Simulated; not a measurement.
Q: These are the eigenvalues of the occupied orbitals of an atom or ion with whole-number occupations (eV). All-electron calculation, scalar-relativistic Kohn-Sham, exchange-only LDA, spin-polarised, spherical densities, point nucleus. Program: a radial shooting solver on a logarithmic mesh with Libxc functionals.

1s up: -112623.9
1s down: -112623.7
2s up: -23035.83
2s down: -23031.34
2p up: -19707.47
2p down: -19703.55
3s up: -7663.780
3s down: -7660.589
3p up: -6728.749
3p down: -6725.304
3d up: -5916.245
3d down: -5911.977
4s up: -3543.166
4s down: -3531.829
4p up: -3200.251
4p down: -3189.079
4d up: -2878.413

Which element is it, and in what charge state? The configuration may be excited. Open shells, if any, are filled with parallel spins first.

A: Z = 90, thorium, charge +51: Th51+ in [Kr] 4d3. The list shows which subshells hold electrons but not how many an open one holds; the 1s level, -4138.9 hartree, gives Z - s = 91.0 by -(Z - s)^2/2, which with screening and relativity narrows Z to a few neighbours, and the depths of the outer levels then fix element, charge and occupations together.

The run behind this took 0.21 s of wall time on one thread (processor not recorded).
